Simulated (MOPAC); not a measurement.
MOPAC input (PM3):

```
PM3 FORCE THERMO(298,298) PRECISE LET CHARGE=-1 GEO-OK AUX(PRECISION=9) THREADS=1
CH2NO

N    -1.15021780 1    0.09230441 1    0.10947070 1
C     0.16713538 1    0.31718352 1   -0.03068938 1
O     1.00984382 1   -0.60623664 1   -0.07262682 1
H    -1.62792822 1    0.96829520 1    0.11748092 1
H     0.56110491 1    1.35913237 1   -0.11618894 1
```

Output:

```
 *******************************************************************************
 **                                                                           **
 **                              MOPAC v23.2.5                                **
 **                                                                           **
 *******************************************************************************
 ** MOPAC's Digital Object Identifier: https://doi.org/10.5281/zenodo.6511958 **
 **                                                                           **
 ** Please cite the open-source release paper for use of this MOPAC version:  **
 ** J. E. Moussa and J. J. P. Stewart (2026)                                  **
 ** MOPAC: An open-source semiempirical molecular orbital program             **
 ** J. Open Source Softw., 11(119), 8025, https://doi.org/10.21105/joss.08025 **
 *******************************************************************************

                              PM3 CALCULATION RESULTS

 *******************************************************************************
 *  PM3        - The PM3 Hamiltonian to be used
 *  GEO-OK     - OVERRIDE INTERATOMIC DISTANCE AND OTHER SAFETY CHECKS
 *
 *
 *
 *                 CHARGE ON SYSTEM = -1
 *
 *
 *
 *  LET        - OVERRIDE SOME SAFETY CHECKS
 *  PRECISE    - TIGHTER CRITERIA TO BE USED
 *  FORCE      - FORCE CALCULATION SPECIFIED
 *  AUX        - OUTPUT AUXILIARY INFORMATION
 *  THERMO     - THERMODYNAMIC QUANTITIES TO BE CALCULATED
 *******************************************************************************
PM3 FORCE THERMO(298,298) PRECISE LET CHARGE=-1 GEO-OK AUX(PRECISION=9) THREADS=1
 CH2NO

   ATOM   CHEMICAL          X               Y               Z
  NUMBER   SYMBOL      (ANGSTROMS)     (ANGSTROMS)     (ANGSTROMS)

     1       N         -1.15021780  *   0.09230441  *   0.10947070  *
     2       C          0.16713538  *   0.31718352  *  -0.03068938  *
     3       O          1.00984382  *  -0.60623664  *  -0.07262682  *
     4       H         -1.62792822  *   0.96829520  *   0.11748092  *
     5       H          0.56110491  *   1.35913237  *  -0.11618894  *

          CARTESIAN COORDINATES

    NO.       ATOM           X           Y           Z

     1         N         -1.1502      0.0923      0.1095
     2         C          0.1671      0.3172     -0.0307
     3         O          1.0098     -0.6062     -0.0726
     4         H         -1.6279      0.9683      0.1175
     5         H          0.5611      1.3591     -0.1162

  H: (PM3): J. J. P. STEWART, J. COMP. CHEM. 10, 209 (1989).
  C: (PM3): J. J. P. STEWART, J. COMP. CHEM. 10, 209 (1989).
  N: (PM3): J. J. P. STEWART, J. COMP. CHEM. 10, 209 (1989).
  O: (PM3): J. J. P. STEWART, J. COMP. CHEM. 10, 209 (1989).

           Empirical Formula: C H2 N O  =     5 atoms

[...]
 TRANSITION DIPOLE   0.3004         N 1 -- H 4         +39.4% ( 64.8%)      9.8%
 TRAVEL (Ang.)       0.3469         N 1 -- C 2          +8.8% ( 30.6%)     94.1%
 REDUCED MASS        0.4971         C 2 -- O 3          +1.4% ( 12.2%)     82.3%
 EFFECTIVE MASS      2.3147
 FORCE CONSTANT      0.3723

 VIBRATION          5    3A'         ATOM PAIR     ENERGY CONTRIBUTION    RADIAL
 FREQUENCY          1207.17         N 1 -- H 4         +53.2% ( 72.5%)      3.4%
 TRANSITION DIPOLE   0.6425         C 2 -- H 5         +32.6% ( 56.7%)      0.2%
 TRAVEL (Ang.)       0.2984         C 2 -- O 3         +10.2% ( 31.8%)     92.3%
 REDUCED MASS        0.6273         N 1 -- C 2          +3.9% ( 19.7%)     10.4%
 EFFECTIVE MASS      3.2686
 FORCE CONSTANT      0.5386

 VIBRATION          6    4A'         ATOM PAIR     ENERGY CONTRIBUTION    RADIAL
 FREQUENCY          1471.08         N 1 -- C 2         +48.6% ( 90.0%)     84.4%
 TRANSITION DIPOLE   2.8568         C 2 -- O 3         +23.2% ( 62.2%)     27.8%
 TRAVEL (Ang.)       0.1028         N 1 -- H 4         +15.2% ( 50.4%)      0.8%
 REDUCED MASS        4.3344         C 2 -- H 5         +13.1% ( 46.7%)     57.0%
 EFFECTIVE MASS     12.6870
 FORCE CONSTANT      5.5265

 VIBRATION          7    5A'         ATOM PAIR     ENERGY CONTRIBUTION    RADIAL
 FREQUENCY          1814.26         C 2 -- O 3         +46.1% ( 93.8%)     97.2%
 TRANSITION DIPOLE   6.9924         N 1 -- C 2         +27.7% ( 72.8%)     63.3%
 TRAVEL (Ang.)       0.0759         C 2 -- H 5         +25.2% ( 69.4%)      2.0%
 REDUCED MASS        6.4455         N 1 -- H 4          +0.9% ( 13.4%)     87.7%
 EFFECTIVE MASS     12.5869
 FORCE CONSTANT     12.5000

 VIBRATION          8    6A'         ATOM PAIR     ENERGY CONTRIBUTION    RADIAL
 FREQUENCY          2712.17         C 2 -- H 5         +96.9% (100.0%)    100.0%
 TRANSITION DIPOLE   1.1091         N 1 -- C 2          +1.6% ( 12.7%)     33.9%
 TRAVEL (Ang.)       0.1636         C 2 -- O 3          +1.5% ( 12.4%)     16.8%
 REDUCED MASS        0.9284
 EFFECTIVE MASS      1.4895
 FORCE CONSTANT      4.0237

 VIBRATION          9    7A'         ATOM PAIR     ENERGY CONTRIBUTION    RADIAL
 FREQUENCY          3386.32         N 1 -- H 4         +99.4% (100.0%)    100.0%
 TRANSITION DIPOLE   0.5890         N 1 -- C 2          +0.6% (  7.8%)     15.4%
 TRAVEL (Ang.)       0.1456
 REDUCED MASS        0.9392
 EFFECTIVE MASS      1.4201
 FORCE CONSTANT      6.3454

      SYMMETRY NUMBER FOR POINT-GROUP Cs  =  1

          SYSTEM IS A GROUND STATE

 CH2NO

          MOLECULE IS NOT LINEAR

          THERE ARE  9 GENUINE VIBRATIONS IN THIS SYSTEM
          THIS THERMODYNAMICS CALCULATION IS LIMITED TO
          MOLECULES WHICH HAVE NO INTERNAL ROTATIONS

                    CALCULATED THERMODYNAMIC PROPERTIES
                                          *
   TEMP. (K)   PARTITION FUNCTION   H.O.F.    ENTHALPY  HEAT CAPACITY ENTROPY
                                   KCAL/MOL   CAL/MOLE    CAL/K/MOL  CAL/K/MOL

 298.00  VIB.     0.1168D+01                   285.2144     3.2417     1.2664
         ROT.     0.8396D+04                   888.2803     2.9808    20.9362
         INT.     0.9810D+04                  1173.4947     6.2225    22.2025
         TRA.     0.2825D+27                  1480.4672     4.9680    37.2708
         TOT.                      -44.123    2653.9619    11.1905    59.4733

   *: NOTE: HEATS OF FORMATION ARE RELATIVE TO THE
            ELEMENTS IN THEIR STANDARD STATE AT 298K
              (=  Standard Enthalpy of Formation).

            Hvib:  Zero-point energy is not included.
                   frequencies of less than zero cm-1 are not included.
            Hrot = (3/2)RT
            Htra = (3/2)RT + pV = (5/2)RT

            Heat capacity is Cp, not Cv

          For more information, see: HTTP://OpenMOPAC.net/Manual/thermochemistry.html

           FORCE CONSTANT IN CARTESIAN COORDINATES (Millidynes/A)

    ATOM   CHEMICAL       X               Y               Z
   NUMBER   SYMBOL  FORCE CONSTANT  FORCE CONSTANT  FORCE CONSTANT

      1       N        9.937023        7.072159        0.402817
      2       C       13.448876       12.575769        2.229605
      3       O        4.262411        9.025867        0.323087
      4       H        1.421634        5.694571        0.189420
      5       H        1.624144        3.219936        0.290424

 **********************
 *                    *
 * JOB ENDED NORMALLY *
 *                    *
 **********************

 == MOPAC DONE ==
```

The dipole moment of an ion depends on the origin.
